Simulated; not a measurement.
Species: Og+. Configuration: [Rn] 5f14 6d10 7s(up 1, down 0) 7p6 (not the ground configuration). All-electron calculation, scalar-relativistic Kohn-Sham, PBE, spin-polarised, spherical densities, finite nucleus; Fermi nuclear charge, rms radius 6.14 fm (estimated from 0.836 A^(1/3) + 0.57 fm). Program: a radial shooting solver on a logarithmic mesh with Libxc functionals.

Radial electron density D(r) = 4 pi r^2 rho(r):

```
   r/bohr * D(r) (the largest magnitude, 252, reaches the edge; | marks zero)
 0.001276 |                        *
 0.001743 |                              *
 0.002381 |                                    *
 0.003253 |                                        *
 0.004444 |                                          *
 0.006071 |                                        *
 0.008294 |                                   *
  0.01133 |                                 *
  0.01548 |                                      *
  0.02115 |                                                 *
  0.02912 |                                                      *
  0.03978 |                                               *
  0.05435 |                                           *
  0.07425 |                                                    *
   0.1014 |                                                 *
   0.1386 |                                     *
   0.1893 |                                           *
   0.2587 |                               *
   0.3534 |                  *
   0.4827 |                  *
   0.6595 |           *
    0.901 |      *
    1.241 |   *
    1.695 | *
    2.316 |*
    3.164 *
    4.322 *
    5.905 *
    8.067 *
```

D(r) has 5 maxima, at r = 0.00434, 0.0282, 0.0837, 0.195, 0.446 bohr, and minima at 0.0110, 0.0506, 0.142, 0.365 bohr, inside which lie 1.76, 10.38, 30.17, 62.69 electrons.

Run time: the calculation behind this took 0.69 s of wall time on one thread (processor not recorded).
